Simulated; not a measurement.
All-electron atom: Os I in [Xe] 4f14 5d6 6s2. Method: scalar-relativistic Kohn-Sham, SCAN, spin-unpolarised, spherical densities, finite nucleus; meta-GGA in the generalised Kohn-Sham scheme; Fermi nuclear charge, rms radius 5.4126 fm; computed with a radial shooting solver on a logarithmic mesh with Libxc functionals.

Normalised radial functions P(r) = r R(r), r in bohr:

r,4d,5s,5p
0.003524,0.0006,0.1614,0.0157
0.004776,0.0014,0.1838,0.0257
0.006472,0.0032,0.1983,0.0415
0.008772,0.0072,0.1963,0.0658
0.01189,0.0159,0.1663,0.1011
0.01611,0.0344,0.0967,0.1487
0.02184,0.0721,-0.0172,0.2048
0.02959,0.1442,-0.1603,0.2552
0.04011,0.2711,-0.2829,0.2694
0.05436,0.4667,-0.2986,0.2039
0.07367,0.7114,-0.1292,0.0279
0.09904,0.9050,0.1847,-0.2135
0.1342,0.8677,0.4353,-0.3802
0.1819,0.3983,0.2975,-0.2584
0.2465,-0.4742,-0.2465,0.1729
0.3341,-1.3191,-0.6479,0.5475
0.4528,-1.5944,-0.3153,0.3923
0.6137,-1.2069,0.5631,-0.2896
0.8318,-0.6030,1.1595,-0.9339
1.127,-0.1891,1.0356,-1.0564
1.528,-0.0344,0.5402,-0.7200
2.07,-0.0032,0.1713,-0.3224
2.806,-0.0001,0.0314,-0.0933
3.803,0.0000,0.0029,-0.0158
5.154,0.0000,0.0001,-0.0014
6.985,0.0000,0.0000,0.0000
9.467,0.0000,0.0000,0.0000

4d: eigenvalue -276.99 eV, 1 radial node at r = 0.211 bohr, <r> = 0.489 bohr, 90 % of the charge inside 0.731 bohr. 5s: eigenvalue -92.822 eV, 4 radial nodes at r = 0.0210, 0.0840, 0.218, 0.509 bohr, <r> = 1.01 bohr, 90 % of the charge inside 1.44 bohr. 5p: eigenvalue -51.539 eV, 3 radial nodes at r = 0.0764, 0.221, 0.548 bohr, <r> = 1.17 bohr, 90 % of the charge inside 1.71 bohr.

The calculation behind this took 0.1 s (wall time) on one thread (processor not recorded).
